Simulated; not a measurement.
Lr2+, 101 electrons, occupied as [Rn] 5f14 7s1.

Calculated with a radial shooting solver on a logarithmic mesh with Libxc functionals: scalar-relativistic Kohn-Sham, BLYP, spin-polarised, spherical densities, point nucleus; open shells are filled with parallel spins first (spin-orbit coupling, left out, can overturn this in heavy ions).

Energy parts (hartree):
part                       energy
total                 -37550.0222
kinetic                47054.4257
electron-nucleus      -97679.7185
Hartree                13659.0419
exchange-correlation    -583.7713

Orbitals (lengths in bohr, moments of r in powers of bohr; <r^-3> diverges for s and p1/2):
| orbital | occ. | eigenvalue (hartree) | <r^-3> | <r^4> | <r^2> | <1/r> |
|---|---|---|---|---|---|---|
| 1s up | 1 | -5673.336 | - | 1.031e-07 | 0.0001855 | 154.8 |
| 1s down | 1 | -5673.335 | - | 1.031e-07 | 0.0001855 | 154.8 |
| 2s up | 1 | -1110.529 | - | 0.00001329 | 0.002731 | 36.47 |
| 2s down | 1 | -1110.529 | - | 0.00001329 | 0.002731 | 36.47 |
| 2p up | 3 | -876.3161 | 78280 | 0.00001403 | 0.002641 | 27.99 |
| 2p down | 3 | -876.3159 | 78280 | 0.00001403 | 0.002641 | 27.99 |
| 3s up | 1 | -290.4700 | - | 0.0004691 | 0.01760 | 13.22 |
| 3s down | 1 | -290.4699 | - | 0.0004691 | 0.01760 | 13.22 |
| 3p up | 3 | -227.1734 | 19880 | 0.0006259 | 0.02000 | 10.90 |
| 3p down | 3 | -227.1732 | 19880 | 0.0006259 | 0.02000 | 10.90 |
| 3d up | 5 | -182.4050 | 1956 | 0.0004930 | 0.01685 | 9.952 |
| 3d down | 5 | -182.4048 | 1956 | 0.0004930 | 0.01685 | 9.952 |
| 4s up | 1 | -79.08931 | - | 0.008991 | 0.07943 | 5.788 |
| 4s down | 1 | -79.08901 | - | 0.008991 | 0.07943 | 5.788 |
| 4p up | 3 | -58.56285 | 5542 | 0.01351 | 0.09659 | 4.888 |
| 4p down | 3 | -58.56249 | 5542 | 0.01351 | 0.09659 | 4.888 |
| 4d up | 5 | -41.50131 | 507.6 | 0.01651 | 0.1043 | 4.401 |
| 4d down | 5 | -41.50092 | 507.6 | 0.01651 | 0.1043 | 4.401 |
| 4f up | 7 | -24.58217 | 117.9 | 0.01620 | 0.09724 | 4.059 |
| 4f down | 7 | -24.58182 | 117.9 | 0.01620 | 0.09724 | 4.059 |
| 5s up | 1 | -18.96704 | - | 0.1417 | 0.3190 | 2.696 |
| 5s down | 1 | -18.96666 | - | 0.1417 | 0.3190 | 2.696 |
| 5p up | 3 | -12.33163 | 1469 | 0.2481 | 0.4181 | 2.260 |
| 5p down | 3 | -12.33124 | 1469 | 0.2480 | 0.4181 | 2.260 |
| 5d up | 5 | -6.40334 | 113.9 | 0.4693 | 0.5596 | 1.903 |
| 5d down | 5 | -6.40265 | 113.9 | 0.4692 | 0.5595 | 1.903 |
| 5f up | 7 | -1.02845 | 14.75 | 2.978 | 1.190 | 1.347 |
| 5f down | 7 | -1.02642 | 14.78 | 2.915 | 1.182 | 1.349 |
| 6s up | 1 | -3.21302 | - | 3.370 | 1.529 | 1.142 |
| 6s down | 1 | -3.21088 | - | 3.356 | 1.527 | 1.142 |
| 6p up | 3 | -1.69240 | 218.9 | 9.736 | 2.536 | 0.8617 |
| 6p down | 3 | -1.68678 | 220.4 | 9.569 | 2.518 | 0.8643 |
| 7s up | 1 | -0.68736 | - | 139.0 | 9.825 | 0.4209 |
| 7s down | 0 | -0.66530 | - | 141.7 | 9.894 | 0.4202 |

The highest occupied level is 7s up at -18.704 eV. Summed over all electrons, <r^2> = 56.87 bohr^2, which gives a Langevin (diamagnetic) susceptibility term of -45 x 10^-6 cm^3/mol. For comparison, the ionisation energy in NIST's Atomic Spectra Database is 21.80 eV (theoretical). In exact Kohn-Sham theory the highest level is minus the ionisation energy, but local and semilocal functionals leave it too shallow, through self-interaction and a potential that decays too fast; potentials with the right tail come closer. The density falls to 0.001 e/bohr^3 at r = 4.01 bohr. Spin moment in Bohr magnetons: 1.

Time and hardware: the calculation behind this needed 0.39 s on one thread (processor not recorded).
